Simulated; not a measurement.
Input (B97M-V/def2-TZVPD):

Input:
```yaml
crystal:
  periodic: [false, false, false]
  atoms:
    - {symbol: Cu, position_ang: [-0.00000000, -0.00000000, -0.05029224]}
    - {symbol: H, position_ang: [0.00000000, 0.00000000, 1.45847494]}
basis:
  gaussian:
    orbitals: def2-TZVPD
hamiltonian:
  xc: {name: B97M-V}
total_charge: 1
magnetization: {spin_polarized: true, initial_magnetization: 1}
output: {forces: true}
```

End of the output:

```
WARN dft: RAYON_NUM_THREADS=1 ignored (pool sized by the plan → 1); use --threads N
Functional definition: B97M-V
integrals: 0.02 GiB planned
520 factors; their error is unknown
mean field: 0.25 GiB planned
mean field evaluation 1: about -44602.5764 eV, gradient 1.5e2 eV
mean field evaluation 2: about -43723.9222 eV, gradient 4.2e2 eV
mean field evaluation 4: about -44603.3288 eV, gradient 1.3e2 eV
mean field evaluation 8: about -44637.5142 eV, gradient 4.4e-1 eV
mean field evaluation 16: about -44637.5018 eV, gradient 1.8e-5 eV
mean field -44637.50182040 eV, -1640.3979355144 hartree, gradient 1.8e-5 eV, S^2 0.751929; 0 other end points of the search recorded, 0 dependent functions left out
the calculation of the forces begins
reference -44637.50189480 eV, -1640.3979382483 hartree; 15, 14 occupied and 42, 43 virtual orbitals, 520 factors
Total energy: -44637.50189480 eV, -1640.3979382483 hartree
Atom 0 at    -0.000000    -0.000000    -0.050292 Å, force    -0.000000    -0.000000     0.154966 eV/Å
Atom 1 at     0.000000     0.000000     1.458475 Å, force    -0.000000     0.000000    -0.154966 eV/Å
Dipole moment:     0.000000    -0.000000    -0.199249 e Å
```
